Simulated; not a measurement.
Results of a calculation; reference values are marked as such.
Valence configurations of Pu (all share [Rn]). Level of theory: Dirac Kohn-Sham, PBE, spin-unpolarised, spherical densities, point nucleus; open shells fill j = l - 1/2 first (a radial shooting solver on a logarithmic mesh with Libxc functionals). Order these by energy: 5f5.5 7s2 7p0.5; 5f5 7s2 7p1; 5f6 6d1 7s1; 5f6 7s1 7p1; 5f4 6d2 7s2; 5f6 6d2; 5f5 6d2 7p1; 5f6 7s2.

Answer. From the lowest, in eV above it: 5f6 7s2 0.000; 5f5.5 7s2 7p0.5 0.861; 5f6 6d1 7s1 2.352; 5f6 7s1 7p1 2.549; 5f5 7s2 7p1 2.818; 5f6 6d2 4.767; 5f4 6d2 7s2 5.629; 5f5 6d2 7p1 6.262. NIST lists [Rn] 5f6 7s2 as the ground configuration; this level of theory agrees among the configurations tried. The energies are those of spherical spin-averaged densities, not of single terms. No valid solution was reached for [Rn] 5f7 7s1; [Rn] 5f6.5 7s1.5.

Timing: 10 timed runs behind this (2 unconverged or failed) lasted 0.22 to 2.3 s of wall time each (median 0.23 s), on one thread of Arm Neoverse V2. The hosts were shared with other jobs, which can slow a run.
